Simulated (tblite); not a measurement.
Input of a run (GFN2-xTB geometry optimisation, gas phase (tblite 0.8.0)), started from a force field or distance geometry:
```
{"job": {"kind": "relax", "xc": "GFN2-xTB", "basis": "xTB"}, "charge": 0, "multiplicity": 1}
C     -3.343200     0.307600    -0.386900
C     -2.133700    -0.484200     0.046300
C     -0.860100     0.319600    -0.019500
C      0.295700    -0.515100     0.417300
P      1.866700     0.365900     0.374700
C      3.286100    -0.761500     0.253700
O      2.030000     1.083900     1.708500
O      1.966200     1.492200    -0.878800
H     -3.108000     1.395200    -0.492600
H     -3.829000    -0.110800    -1.276400
H     -4.106800     0.237000     0.436100
H     -2.089900    -1.382300    -0.598000
H     -2.259500    -0.851400     1.099500
H     -0.709800     0.598600    -1.099100
H     -0.888600     1.272100     0.548600
H      0.391600    -1.358500    -0.310500
H      0.096300    -0.961600     1.410800
H      3.643200    -0.746200    -0.792700
H      3.066200    -1.775600     0.583100
H      4.105400    -0.344900     0.919100
H      2.572300     2.237000    -0.634200
```

Output (eV, eV/Å):
```
step      E/eV     max force
  0    -763.11690    4.933
  1    -763.45678    3.569
  2    -763.58787    0.915
  3    -763.68065    1.200
  4    -763.78788    0.908
  5    -763.81054    0.357
  6    -763.82622    0.259
  7    -763.83437    0.363
  8    -763.84609    0.314
  9    -763.85442    0.187
 10    -763.86076    0.143
 11    -763.86448    0.150
 12    -763.86757    0.134
 13    -763.87088    0.134
 14    -763.87472    0.181
 15    -763.87882    0.167
 16    -763.88283    0.138
 17    -763.88654    0.151
 18    -763.89013    0.134
 19    -763.89392    0.134
 20    -763.89799    0.153
 21    -763.90189    0.129
 22    -763.90529    0.128
 23    -763.90861    0.149
 24    -763.91283    0.169
 25    -763.91850    0.176
 26    -763.92500    0.188
 27    -763.92865    0.483
 28    -763.92857    0.564
 29    -763.93798    0.148
 30    -763.94119    0.119
 31    -763.94656    0.250
 32    -763.94963    0.117
 33    -763.95399    0.183
 34    -763.95884    0.195
 35    -763.96300    0.145
 36    -763.96729    0.142
 37    -763.96963    0.122
 38    -763.97191    0.102
 39    -763.97449    0.105
 40    -763.97849    0.139
 41    -763.98324    0.164
 42    -763.98880    0.217
 43    -763.99433    0.207
 44    -764.00118    0.182
 45    -764.00698    0.168
 46    -764.01448    0.205
 47    -764.01975    0.226
 48    -764.02568    0.198
 49    -764.02964    0.213
 50    -764.03406    0.118
 51    -764.03693    0.114
 52    -764.03910    0.097
 53    -764.04058    0.072
 54    -764.04171    0.072
 55    -764.04252    0.069
 56    -764.04317    0.062
 57    -764.04385    0.077
 58    -764.04470    0.075
 59    -764.04581    0.107
 60    -764.04716    0.099
 61    -764.04846    0.087
 62    -764.04946    0.079
 63    -764.05011    0.071
 64    -764.05092    0.073
 65    -764.05179    0.061
 66    -764.05285    0.073
 67    -764.05382    0.069
 68    -764.05472    0.083
 69    -764.05555    0.067
 70    -764.05643    0.059
 71    -764.05721    0.054
 72    -764.05767    0.143
 73    -764.05819    0.114
 74    -764.05865    0.056
 75    -764.05901    0.045
 76    -764.05933    0.056
 77    -764.05963    0.048
 78    -764.05997    0.050
 79    -764.06034    0.064
 80    -764.06079    0.070
 81    -764.06137    0.065
 82    -764.06199    0.061
 83    -764.06250    0.050
 84    -764.06289    0.044
 85    -764.06329    0.052
 86    -764.06382    0.060
 87    -764.06449    0.052
 88    -764.06521    0.052
 89    -764.06587    0.056
 90    -764.06647    0.076
 91    -764.06709    0.093
 92    -764.06773    0.089
 93    -764.06831    0.093
 94    -764.06894    0.069
 95    -764.06983    0.074
 96    -764.07074    0.066
 97    -764.07176    0.059
 98    -764.07253    0.059
 99    -764.07287    0.082
100    -764.07353    0.056
101    -764.07394    0.045
102    -764.07467    0.032
103    -764.07482    0.030
104    -764.07505    0.028
105    -764.07518    0.028
106    -764.07532    0.025
107    -764.07548    0.030
108    -764.07566    0.034
109    -764.07585    0.034
110    -764.07605    0.033
111    -764.07625    0.026
112    -764.07646    0.031
113    -764.07669    0.039
114    -764.07698    0.038
115    -764.07725    0.035
116    -764.07748    0.038
117    -764.07768    0.038
118    -764.07794    0.040
119    -764.07827    0.036
120    -764.07859    0.033
121    -764.07885    0.029
122    -764.07909    0.032
123    -764.07941    0.046
124    -764.07984    0.056
125    -764.08033    0.056
126    -764.08070    0.050
127    -764.08094    0.035
128    -764.08111    0.029
129    -764.08127    0.027
130    -764.08145    0.024
131    -764.08154    0.022
132    -764.08165    0.021
133    -764.08174    0.020
134    -764.08182    0.016
135    -764.08187    0.014
136    -764.08191    0.012
137    -764.08194    0.014
138    -764.08197    0.014
139    -764.08202    0.017
140    -764.08209    0.019
141    -764.08215    0.017
142    -764.08221    0.013
143    -764.08224    0.015
144    -764.08227    0.011
145    -764.08229    0.010
```

Summarise the run.

The energy falls by 22.3 kcal/mol over 145 L-BFGS steps, the largest force on an atom goes from 4.93 to 0.010 eV/Å, and the atoms move by 0.604 Å rms after alignment. The bond that changes most is P5–O8 (phosphoryl phosphorus to hydroxyl oxygen), which shortens by 0.070 Å. Bonds longer at the end by more than 0.005 Å: 5 of 20; shorter: 14. Among the angles that change most is C6–P5–O7, from 105.5° to 115.7°. Among the dihedrals that turn most is H10–C1–C2–C3, from 118° to 60°. The energy rose by more than 1e-5 eV at step 28. The first step brought 35 % of the lowering.

What are the final bond lengths?

C1–C2 1.524 Å, C2–C3 1.527 Å, C3–C4 1.522 Å, C4–P5 1.837 Å, P5–C6 1.831 Å, P5=O7 1.468 Å, P5–O8 1.618 Å, C1–H9 1.088 Å, C1–H10 1.088 Å, C1–H11 1.087 Å, C2–H12 1.093 Å, C2–H13 1.092 Å, C3–H14 1.094 Å, C3–H15 1.093 Å, C4–H16 1.090 Å, C4–H17 1.091 Å, C6–H18 1.085 Å, C6–H19 1.086 Å, C6–H20 1.087 Å, O8–H21 0.959 Å. Numbering counts from 1 in the input's order; the species is `CCCC[P@](C)(=O)O`.

Its GFN2-xTB frequencies are all real (lowest 47 cm⁻¹). The numbers are those of one conformer. 3 starts were optimised and ended at 0.00, 0.17 and 3.14 kcal/mol (GFN2-xTB); the lowest of these is shown.

These are computed values.
